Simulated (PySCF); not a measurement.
Someone meant to run PySCF with HF/6-31G* on CH3Si, doublet, at a GFN2-xTB geometry.

Here is a job for PySCF.
```python
from pyscf import gto, scf

mol = gto.Mole()
mol.atom = '''
    C     1.172354   -0.517596    0.062932
    Si   -0.455208    0.165753   -0.022653
    H     2.032849    0.156270    0.055806
    H    -1.166283    1.456562   -0.110250
    H    -1.527777   -0.827802   -0.005999
'''
mol.basis = '6-31g*'
mol.charge = 0
mol.spin = 1
mol.verbose = 5
mol.unit = 'Bohr'
mol.build()

mf = scf.UHF(mol)
mf.kernel()
```

Output, abridged:

```
PySCF version 2.14.0

[INPUT] verbose = 5
[INPUT] max_memory = 4000
[INPUT] num. atoms = 5
[INPUT] num. electrons = 23
[INPUT] charge = 0
[INPUT] spin (= nelec alpha-beta = 2S) = 1
[INPUT] symmetry False subgroup None
[INPUT] Mole.unit = Bohr
[INPUT] Symbol           X                Y                Z      unit          X                Y                Z       unit  Magmom
[...]
[INPUT] ---------------- BASIS SET ----------------
[INPUT] l, kappa, [nprim/nctr], expnt,             c_1 c_2 ...
[INPUT] H
[...]
                                2.8253937         0.23472695
                                0.6401217         0.81375733
[...]
[INPUT] C
[...]
                                457.36951         0.0140373
                                103.94869         0.0688426
                                29.210155         0.2321844
                                9.286663          0.4679413
                                3.163927          0.362312
[...]
                                1.8812885         -0.1608542
                                0.5442493         1.1434564
[...]
                                1.8812885         0.316424
                                0.5442493         0.7443083
[...]
[INPUT] Si
[...]
                                2425.58           0.0149288
                                553.867           0.0728478
                                156.34            0.24613
                                50.0683           0.485914
                                17.0178           0.325002
[...]
                                69.8731           -0.0357146
                                22.3363           -0.114985
                                8.15039           0.0935634
                                3.13458           0.603017
                                1.22543           0.418959
[...]
                                0.572922          0.00431572
                                0.222192          1.09818
[...]
                                69.8731           0.0326679
                                22.3363           0.134721
                                8.15039           0.328678
                                3.13458           0.44964
                                1.22543           0.261372
[...]
                                0.572922          0.253539
                                0.222192          0.800669
[...]
nuclear repulsion = 82.8587753408862
number of shells = 20
number of NR pGTOs = 90
number of NR cGTOs = 38
[...]
  -0.43449256  -0.40569122   0.1362693    0.15914886   0.19095348
   0.22213892   0.41598096   0.42620185   0.57201904   0.6006664
   0.68438106   0.70771982   0.73512673   0.77280491   0.80851853
   0.86862351   1.03548488   1.27062624   1.27565727   1.76611848
   2.02162133   2.29576317   2.40255226   2.47638566   2.68825373
   3.16435624   3.94083812   5.75588098]
  beta  mo_energy =
[-68.69785673 -11.2898409   -6.26416506  -4.40690093  -4.35255547
  -4.30382803  -1.05131166  -0.81169183  -0.60345194  -0.5078818
  -0.41456421   0.14087206   0.14727503   0.16486464   0.2032361
   0.22806884   0.42142645   0.4449385    0.58234839   0.68411324
   0.72607943   0.72907348   0.74334805   0.8014389    0.82562955
   0.87430363   1.06321514   1.31168805   1.32358124   1.78683552
   2.03908132   2.35940262   2.4652735    2.5227627    2.74537791
   3.19227815   3.96589419   5.77283093]
multiplicity <S^2> = 0.75770842  2S+1 = 2.0076936
E1 = -609.6690926564834  E2 = 201.75379928246238  Ecoul = 229.73513333835257  Exc = -27.981334055890187
cycle= 11 E= -325.056518033135  delta_E= -7.65e-10  |g|= 6.46e-06  |ddm|= 7.06e-05
  alpha mo_energy =
[-68.71053908 -11.31821008  -6.28524702  -4.44540919  -4.36324877
  -4.31200512  -1.14943751  -0.8371233   -0.64560105  -0.55044117
  -0.43449318  -0.40569272   0.13626937   0.15914883   0.1909536
   0.22213888   0.41598132   0.42620143   0.57201931   0.60066582
   0.68438104   0.70771905   0.7351271    0.77280464   0.80851857
   0.86862351   1.03548468   1.27062526   1.27565641   1.76611714
   2.02161953   2.2957619    2.40255076   2.47638477   2.68825273
   3.16435579   3.94083684   5.75587989]
  beta  mo_energy =
[-68.6978554  -11.28984383  -6.26416433  -4.40690009  -4.35255466
  -4.30382735  -1.05131288  -0.81169159  -0.60345068  -0.50788165
  -0.41456343   0.14087221   0.14727418   0.16486452   0.20323591
   0.22806879   0.4214262    0.44493799   0.58234822   0.68411322
   0.72607932   0.72907283   0.74334786   0.80143878   0.82562961
   0.87430361   1.0632149    1.31168768   1.32358067   1.78683518
   2.03908061   2.35940182   2.46527256   2.52276236   2.74537719
   3.19227826   3.96589301   5.77283005]
multiplicity <S^2> = 0.75770912  2S+1 = 2.0076943
E1 = -609.6691014773609  E2 = 201.7538081032778  Ecoul = 229.73514299940666  Exc = -27.981334896128857
Extra cycle  E= -325.056518033197  delta_E= -6.21e-11  |g|= 4.21e-06  |ddm|= 1.4e-05
converged SCF energy = -325.056518033197  <S^2> = 0.75770912  2S+1 = 2.0076943
```

### Question
Why isn't this the intended calculation, and what should change?

### Answer
unit='Bohr' was typed over coordinates in ångström. The run ends without an error, but with the wrong result: -325.05652 Eh against -328.35021 Eh for the correct input (3.29 Eh). Signs: nuclear repulsion 82.86 Eh in place of 43.85 Eh. Mend: drop the unit.
```diff
 mol.spin = 1
-mol.unit = 'Bohr'
 mol.build()
```
